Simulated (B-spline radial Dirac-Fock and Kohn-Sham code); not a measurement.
**At³⁺: input and output of one calculation**

ΔSCF core binding energies without Breit or QED terms, calculated with a radial finite-basis atomic code.

Input (task.json):

```json
{"items": [{"Z": 85, "q": 3, "cfg": [[1, 0, 2], [2, 0, 2], [2, 1, 6], [3, 0, 2], [3, 1, 6], [3, 2, 10], [4, 0, 2], [4, 1, 6], [4, 2, 10], [4, 3, 14], [5, 0, 2], [5, 1, 6], [5, 2, 10], [6, 0, 2], [6, 1, 2]], "A": 210, "rrms": 5.5391, "do": "settings", "holes": ["K", "L3", "M5"],
  "settings": [{"rel": "dirac", "method": "wc,pbe", "nuc": "fermi", "radius_factor": 1.0, "rmax": 60.0, "h": 0.3, "order": 8, "points": 10, "c_factor": 1.0, "maxit": 60, "damp": 0.5, "ndamp": 3, "tol": 1e-06}]}]}
```

Command: `python xray2_run.py task.json out`

Ground-state iterations:

```
iter   energy (Ha)        error
   1   -22914.33969192  3.13e+00
   2   -22915.78838396  1.24e-01
   3   -22915.98117371  4.75e-02
   4   -22915.99640834  2.11e-02
   5   -22915.99764371  3.77e-03
   6   -22915.99786524  1.21e-03
   7   -22915.99788055  3.78e-05
   8   -22915.99788056  2.28e-05
```

The ground state converged in 8 iterations, with total energy -22915.99788 Ha, virial ratio 1.84825 and highest orbital energy -31.26 eV. ΔSCF binding energies: K (1s) 96376.3 eV, L3 (2p3/2) 14241.8 eV, M5 (3d5/2) 2803.8 eV.
